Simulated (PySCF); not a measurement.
BaCl (SMILES [Cl][Ba]), doublet, at a GFN2-xTB geometry (such geometries of metal compounds can be far from the true shape) (the spin is typed, not shown lowest) (core potentials on Ba); CASSCF(7,5)/def2-SVP (PySCF).

Starting point, a job that works:

Input for PySCF:
```python
from pyscf import gto, scf, mcscf
import numpy

mol = gto.M(
    atom='''
Ba   -0.00000000   -0.00000000   -0.58554173
Cl    0.00000000    0.00000000    1.92884336
''',
    basis='def2-svp',
    ecp={'Ba': 'def2-svp'},
    spin=1,
    verbose=4,
)

mf = scf.ROHF(mol)
mf.kernel()
mc = mcscf.CASSCF(mf, 5, 7)
mc.fix_spin_(ss=0.75)
mc.kernel()
occ = numpy.linalg.eigvalsh(mc.fcisolver.make_rdm1(mc.ci, mc.ncas, mc.nelecas))[::-1]
ss = mc.fcisolver.spin_square(mc.ci, mc.ncas, mc.nelecas)[0]
print('natural occupations', occ.round(4), ' <S^2>', round(ss, 4))
```

It converges to -484.52221 Eh.

Edit:
```diff
 mf.kernel()
-mc = mcscf.CASSCF(mf, 5, 7)
+mc = mcscf.CASSCF(mf, 49, 7)
 mc.fix_spin_(ss=0.75)
```

What happens when this is run?

The active space reaches past the basis. The run stops with an error: `AssertionError`.

Edit:
```diff
 mf.kernel()
-mc = mcscf.CASSCF(mf, 5, 7)
+mc = mcscf.CASSCF(mf, 5, 8)
 mc.fix_spin_(ss=0.75)
```

What does the program do after this edit?

The active electrons leave an odd number for the core. The run stops with an error: `AssertionError`.
